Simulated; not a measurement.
The numbers below are computed, except where a source is named.
Effect of the nuclear size on the berkelium ion Bk3+, [Rn] 5f8. Level of theory: Dirac Kohn-Sham, relativistic LDA (MacDonald-Vosko exchange, VWN5 correlation), spin-unpolarised, spherical densities, finite nucleus; open shells are shared between the two j in proportion to 2j + 1; Fermi nuclear charge, rms radius 5.82 fm (a radial shooting solver on a logarithmic mesh with Libxc functionals). The rms radius is varied about that value; shifts are against it.

| rms radius (fm) | total energy shift (eV) | density at nucleus (e/bohr^3) | 1s1/2 shift (meV) | 2s1/2 shift (meV) | 5p1/2 shift (meV) | 6s1/2 shift (meV) | 6p1/2 shift (meV) | 5f7/2 shift (meV) | 7s1/2 (empty) shift (meV) |
|---|---|---|---|---|---|---|---|---|---|
| 4.7162 | -203 | 1.061e+07 | -76800 | -13700 | -17.6 | -48.7 | -2.62 | 4.08 | -8.92 |
| 5.2512 | -106 | 9.901e+06 | -40200 | -7150 | -9.24 | -25.4 | -1.37 | 2.13 | -4.66 |
| 5.8153 | 0 | 9.274e+06 | 0.000 | 0.000 | 0.000 | 0.000 | 0.000 | 0.000 | 0.000 |
| 6.2805 | 90.4 | 8.827e+06 | 34200 | 6080 | 7.92 | 21.7 | 1.18 | -1.82 | 3.97 |
| 7.083 | 252 | 8.169e+06 | 95400 | 17000 | 22.2 | 60.4 | 3.29 | -5.07 | 11.1 |

Slopes of the eigenvalues against <r^2> in GHz/fm^2, as finite differences over the two radii next to the reference (eigenvalue slopes, not the field-shift constants of lines): 1s1/2 1520000, 2s1/2 270000, 5p1/2 350, 6s1/2 960, 6p1/2 51.9, 5f7/2 -80.5, 7s1/2 (empty) 176.

Time and hardware: 5 timed runs behind this needed 0.2 s of wall time each, on one thread (processor not recorded).
